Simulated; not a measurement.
Bh III, configuration [Rn] 5f14 6d4 7s1 (the NIST ground configuration).

All-electron calculation, Dirac Kohn-Sham, PBE, spin-unpolarised, spherical densities, finite nucleus; open shells are shared between the two j in proportion to 2j + 1; Fermi nuclear charge, rms radius 5.97 fm (estimated from 0.836 A^(1/3) + 0.57 fm). Program: a radial shooting solver on a logarithmic mesh with Libxc functionals.

Energy parts (eV):
| part | energy |
|---|---|
| total | -1137208.68 |
| kinetic | 1547271.85 |
| electron-nucleus | -3077180.22 |
| Hartree | 410118.12 |
| exchange-correlation | -17418.43 |

Orbitals (lengths in bohr, moments of r in powers of bohr; <r^-3> diverges for s and p1/2):
orbital  occ.  eigenvalue (eV)  <r^-3>      <r>  small-component weight
1s1/2       2        -169265.7       -  0.01070                1.83e-01
2s1/2       2        -33651.74       -  0.04394                4.47e-02
2p1/2       2        -32711.59       -  0.03454                4.52e-02
2p3/2       4        -24321.15   62090  0.04705                3.52e-02
3s1/2       2        -8905.348       -   0.1157                1.56e-02
3p1/2       2        -8453.221       -   0.1074                1.57e-02
3p3/2       4        -6446.089   16500   0.1297                1.27e-02
3d3/2       4        -5737.086    2980   0.1108                1.26e-02
3d5/2       6        -5374.781    2063   0.1171                1.20e-02
4s1/2       2        -2483.422       -   0.2487                6.00e-03
4p1/2       2        -2266.117       -   0.2446                5.92e-03
4p3/2       4        -1705.079    4727   0.2859                4.79e-03
4d3/2       4        -1365.197   827.3   0.2780                4.56e-03
4d5/2       6        -1270.326   553.5   0.2894                4.32e-03
4f5/2       6        -823.0519   148.0   0.2696                3.97e-03
4f7/2       8        -795.7056   135.2   0.2749                3.87e-03
5s1/2       2        -622.2737       -   0.4974                2.20e-03
5p1/2       2        -528.0654       -   0.5080                2.09e-03
5p3/2       4        -373.9213    1290   0.5920                1.64e-03
5d3/2       4        -236.4449   199.5   0.6345                1.40e-03
5d5/2       6        -214.1143   130.5   0.6613                1.31e-03
6s1/2       2        -115.3922       -    1.055                5.89e-04
6p1/2       2         -84.2470       -    1.145                4.98e-04
5f5/2       6         -56.6651   23.09   0.8205                8.57e-04
6p3/2       4         -56.3977   215.8    1.393                3.36e-04
5f7/2       8         -52.5756   20.57   0.8424                8.19e-04
6d3/2     1.6         -22.8013   18.57    1.905                1.73e-04
7s1/2       1         -22.7741       -    2.582                9.80e-05
6d5/2     2.4         -20.8053   11.39    2.025                1.51e-04

The highest occupied level is 6d5/2 at -20.805 eV. The density falls to 0.001 e/bohr^3 at r = 4.05 bohr. The electron density at the nucleus is 2.244e+07 e/bohr^3.

Run time: the run behind this took 0.25 s (wall time) on one thread (processor not recorded).
